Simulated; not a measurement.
`CO[SiH](F)[SiH3]` + `C#CC#C` → `C#C[SiH](F)OC` + `C#C[SiH3]` at 600 K and 1 bar (formal exchange of groups at the Si–Si bond).

Computed with an electronic-structure code on PBE0-D4/def2-TZVP structures; ΔE is electronic, products minus reactants. CCSD(T)/CBS is the MP2 limit (def2-TZVPP, def2-QZVPP) plus CCSD(T) − MP2 in def2-TZVPP, frozen cores. This one scheme is used for every species. Each species was taken in one conformer, which may not be the lowest.

```csv
species,CCSD(T)/CBS energy (Eh),H − E (kJ/mol),S (J/(mol·K))
`CO[SiH](F)[SiH3]`,-795.47815,280.0,488.3
`C#CC#C`,-153.27209,138.5,304.9
`C#C[SiH](F)OC`,-581.26380,261.6,467.1
`C#C[SiH3]`,-367.52081,155.9,329.9
```

H − E and S are ideal-gas, rigid-rotor, harmonic terms from PBE0-D4/def2-TZVP, for one conformer and one mirror image of each species. 1 Eh = 2625.50 kJ/mol, R = 8.31446 J/(mol·K).

**Question.** By hand: ΔE, ΔH, ΔS and ΔG.

**Answer.** ΔE = (-581.26380) + (-367.52081) − (-795.47815) − (-153.27209) = -0.03437 Eh = -90.2 kJ/mol. Δ(H − E) = 261.6 + 155.9 − 280.0 − 138.5 = -1.0, so ΔH = -91.2 kJ/mol. ΔS = 467.1 + 329.9 − 488.3 − 304.9 = 3.8 J/(mol·K). ΔG = -91.2 − 600 × (3.8)/1000 = -93.5 kJ/mol.

**Question.** By hand: the equilibrium constant, and the temperature at which ΔG would vanish if ΔH and ΔS stayed fixed.

**Answer.** log₁₀ K = −ΔG/(RT ln 10) = 8.1. ΔH and −TΔS have one sign here, so there is no such temperature. One of them is within its doubt of zero, so this could turn.

The number of gas molecules stays the same, so ΔS is small and ΔH decides. A doubt of 5 kJ/mol in ΔE shifts log₁₀ K by 0.4 here. Other conformers and mirror images would add mixing entropy, several J/(mol·K) or more a flexible species. These are equilibria of isolated gas molecules and say nothing of rates. Largest T1 diagnostic: 0.014 (customary marks: 0.02 for closed shells, 0.045 for open ones).

Wall times of runs on species here (6 to 12 atoms): PBE0-D4/def2-TZVPP single point (4 runs), 0.85 to 3.5 s each; MP2/def2-QZVPP single point (3 runs), 4.9 to 28 s each; PBE0-D4/def2-TZVP vibrational analysis (4 runs), 24 s to 3.2 min each; CCSD(T)/def2-TZVPP single point (4 runs), 6.5 s to 4.5 min each. They ran on 2 to 4 threads of Arm Neoverse V1 (where recorded). Some hosts were shared with other jobs. The program was a development build.
